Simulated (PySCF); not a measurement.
Species: methylcyclooctane, C9H18.
Bonds: C1–C2, C2–C3, C3–C4, C4–C5, C5–C6, C6–C7, C7–C8, C8–C9, C2–C9. Hydrogens: H10, H11, H12 on C1; H13 on C2; H14, H15 on C3; H16, H17 on C4; H18, H19 on C5; H20, H21 on C6; H22, H23 on C7; H24, H25 on C8; H26, H27 on C9.

The geometry is computed with GFN2-xTB (gas phase).

Task: List the bond lengths, angles and torsions at this level.

Result: 
| bond | length (Å) |
| --- | --- |
| C1–C2 | 1.528 |
| C2–C3, C2–C9 | 1.534 |
| C3–C4, C8–C9 | 1.531 |
| C4–C5, C7–C8 | 1.531 |
| C5–C6, C6–C7 | 1.532 |
| C1–H10, C1–H11, C1–H12 | 1.088 |
| C2–H13 | 1.099 |
| C3–H14, C9–H27 | 1.092 |
| C3–H15, C9–H26 | 1.092 |
| C4–H16, C8–H25 | 1.093 |
| C4–H17, C8–H24 | 1.093 |
| C5–H18, C7–H22 | 1.091 |
| C5–H19, C7–H23 | 1.094 |
| C6–H20 | 1.093 |
| C6–H21 | 1.091 |

Bonds in one row agree within 0.01 Å and their mean is given. A selection of angles:
| angle | degrees |
| --- | --- |
| C1–C2–C3 | 111.6 |
| C1–C2–C9 | 109.3 |
| C3–C2–C9 | 115.6 |
| C2–C3–C4 | 118.2 |
| C3–C4–C5 | 116.9 |
| C4–C5–C6 | 114.8 |
| C5–C6–C7 | 114.7 |
| C6–C7–C8 | 117.0 |
| C7–C8–C9 | 114.7 |
| C2–C9–C8 | 115.6 |

Dihedral angles: C1–C2–C3–C4 -61° (synclinal); C2–C3–C4–C5 -64° (synclinal); C3–C4–C5–C6 -46° (synclinal); C4–C5–C6–C7 103° (anticlinal); C5–C6–C7–C8 -69° (synclinal); C6–C7–C8–C9 69° (synclinal); C7–C8–C9–C2 -103° (anticlinal); C1–C2–C9–C8 171° (antiperiplanar). The mirror-image conformer, all signs reversed, is as good.

The 8-membered ring C2–C3–C4–C5–C6–C7–C8–C9 has internal angles of 114.7° to 118.2°; it is puckered, 0.44 Å rms from its mean plane, widest ring torsion 103°. Of the pairs four or more bonds apart, H18···H26 is among the closest relative to their van der Waals radii: 2.05 Å, 85 % of the sum of Bondi's values.

Point group: C1 (no symmetry element, even within 0.4 Å). Whether it is a minimum is left open (no frequencies). The numbers are those of one conformer.

The PBE0/pcSseg-1 NMR shielding run behind this (27 atoms in its input) took 70 s of wall time on one thread (processor not recorded).
